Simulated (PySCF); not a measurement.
BGeH6NO2. Atoms are numbered in the order given.

```xyz
11

Ge    -0.0032    -1.3505     0.0000
N      0.7799     0.3196     0.0000
B      0.0179     1.5198     0.0000
O     -1.3462     1.3898     0.0000
O      0.5458     2.7886     0.0000
H     -0.8619    -1.5491     1.2599
H     -0.8619    -1.5491    -1.2599
H      1.1671    -2.3541     0.0000
H      1.7910     0.3476     0.0000
H     -1.7830     2.2459     0.0000
H      1.5053     2.8097     0.0000
```

The structure is a stationary point at PBE0-D3(BJ)/def2-SVP. This is a generated structure with no PubChem entry under its InChIKey; it may be hypothetical. The values are those of a single conformer.

The numbers are results of PBE/def2-TZVP (PySCF), not measurements.

ESP charges are fitted to the potential on shells at 1.4 to 2.0 van der Waals radii. Atomic charges (e):

| atom | Mulliken | meta-Löwdin | ESP fit | Löwdin |
|---|---|---|---|---|
| Ge1 | 0.20 | 0.45 | 0.22 | 0.37 |
| N2 | -0.40 | -0.55 | -0.62 | -0.02 |
| B3 | 0.25 | 0.40 | 0.61 | -1.15 |
| O4 | -0.42 | -0.53 | -0.62 | 0.20 |
| O5 | -0.40 | -0.53 | -0.68 | 0.18 |
| H6 | -0.01 | -0.06 | -0.02 | -0.05 |
| H7 | -0.01 | -0.06 | -0.02 | -0.05 |
| H8 | -0.02 | -0.06 | -0.05 | -0.06 |
| H9 | 0.20 | 0.23 | 0.31 | 0.18 |
| H10 | 0.31 | 0.35 | 0.44 | 0.21 |
| H11 | 0.30 | 0.35 | 0.41 | 0.20 |
